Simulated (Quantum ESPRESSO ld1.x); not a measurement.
Problem. The mean radii <r> (bohr) of the occupied orbitals of an atom or ion are listed with their occupations. Calculated with ld1.x of Quantum ESPRESSO 7.5: scalar-relativistic Kohn-Sham, LDA (Slater exchange, Perdew-Wang correlation), spin-polarised, spherical densities, point nucleus.

| orbital | occ. | <r> |
|---|---|---|
| 1s up | 1 | 0.01504 |
| 1s down | 1 | 0.01504 |
| 2s up | 1 | 0.06325 |
| 2s down | 1 | 0.06325 |
| 2p up | 3 | 0.05801 |
| 2p down | 3 | 0.05801 |
| 3s up | 1 | 0.1632 |
| 3s down | 1 | 0.1632 |
| 3p up | 3 | 0.1660 |
| 3p down | 3 | 0.1660 |
| 3d up | 5 | 0.1506 |
| 3d down | 5 | 0.1506 |
| 4s up | 1 | 0.3568 |
| 4s down | 1 | 0.3568 |
| 4p up | 3 | 0.3819 |
| 4p down | 3 | 0.3819 |
| 4d up | 5 | 0.3989 |
| 4d down | 5 | 0.3989 |
| 4f up | 7 | 0.4071 |
| 4f down | 7 | 0.4070 |
| 5s up | 1 | 0.7676 |
| 5s down | 1 | 0.7674 |
| 5p up | 3 | 0.8693 |
| 5p down | 3 | 0.8685 |
| 5d up | 5 | 1.068 |
| 5d down | 5 | 1.063 |
| 6s up | 1 | 1.744 |
| 6s down | 1 | 1.735 |
| 6p up | 2 | 2.080 |

Name the element and its charge. Open shells, if any, are filled with parallel spins first.

Solution. Z = 86, radon, charge +4: Rn4+ in [Hg] 6p2. The 1s radius gives Z: for a bare nucleus <r> = (2 gamma + 1)/(2Z) with gamma = sqrt(1 - (Z/c)^2), 0.01487 bohr for Z = 86, and screening makes it slightly larger (0.01504 here). The occupations add up to 82, and the charge is Z minus that.

Run time: the calculation behind this took 1 s on one thread (processor not recorded).
